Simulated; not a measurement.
`C=C[Si](O)(O)[SiH3]` + NH₃ → `C=C[Si](N)(O)O` + SiH₄  (cleavage of the Si–Si bond)

Isolated molecules relaxed with PBE0-D4/def2-TZVP; ΔE leaves out vibrations. CCSD(T)/CBS is the MP2 limit (def2-TZVPP, def2-QZVPP) plus CCSD(T) − MP2 in def2-TZVPP, frozen cores. This one scheme is used for every species. DFT in def2-TZVPP. B3LYP here is the variant with VWN-RPA as its local correlation; programs differ in this. Each species was taken in one conformer, which may not be the lowest.

(1) Is it downhill or uphill in electronic energy at CCSD(T)/CBS, and by how much? (An estimate is asked.)

(2) What do these levels give: PBE0-D4, B3LYP-D4, ωB97X-V, ωB97M-V, B2PLYP, PBE0, MP2/def2-TZVPP, CCSD/def2-TZVPP, HF/def2-QZVPP, MP2/def2-QZVPP, SCS-MP2/def2-QZVPP, CCSD/CBS(def2)? (Best estimate.)

Largest T1 diagnostic among the species: 0.013.

Results:

(1) Computed: Downhill: ΔE = -18.8 kcal/mol.

(2) The calculation gave: PBE0-D4 -15.9, B3LYP-D4 -18.2, ωB97X-V -18.5, ωB97M-V -20.1, B2PLYP -19.6, PBE0 -16.2, MP2/def2-TZVPP -20.5, CCSD/def2-TZVPP -20.0, HF/def2-QZVPP -23.9, MP2/def2-QZVPP -20.2, SCS-MP2/def2-QZVPP -20.7, CCSD/CBS(def2) -19.5 kcal/mol.

In def2-TZVPP, CCSD(T) changes the Hartree–Fock value by +4.4 kcal/mol (the triples alone add +0.7 kcal/mol) and MP2 changes it by +3.3 kcal/mol. From PBE to PBE0 (25 % exact exchange), in def2-TZVPP and without D4, ΔE moves by −2.1 kcal/mol.

Wall-clock times of runs on species here (4 to 14 atoms): PBE0-D4/def2-TZVPP single point (4 runs), 0.45 to 4.2 s each on 2 threads, plus one NVIDIA H100 GPU for 2 of the runs; PBE0-D4/def2-TZVP relaxation (4 runs), 2 to 65 s each on 2 threads, plus one NVIDIA H100 GPU for 2 of the runs. The processor was AMD EPYC 7R13 (where recorded). Some hosts and some GPUs were shared, and the program was a development build.
